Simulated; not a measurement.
Results of a calculation; reference values are marked as such.
Species: Pd IV. Configuration: [Kr] 4d5 4f2 (not the ground configuration). Code: a radial shooting solver on a logarithmic mesh with Libxc functionals. Model: Dirac Kohn-Sham, LDA (Slater exchange, Perdew-Wang correlation), spin-unpolarised, spherical densities, finite nucleus; open shells are shared between the two j in proportion to 2j + 1; Fermi nuclear charge, rms radius 4.5318 fm.

X-ray form factor f0, the Fourier transform of the density (f0(0) = 43):

sin(theta)/lambda (1/angstrom),f0 (electrons)
0.05,42.267
0.1,40.471
0.15,38.267
0.2,35.966
0.25,33.644
0.3,31.359
0.4,27.199
0.5,23.857
0.6,21.303
0.8,17.668
1,14.827
1.25,11.735
1.5,9.281
2,6.463

The run behind this took 0.14 s (wall time) on one thread (processor not recorded).
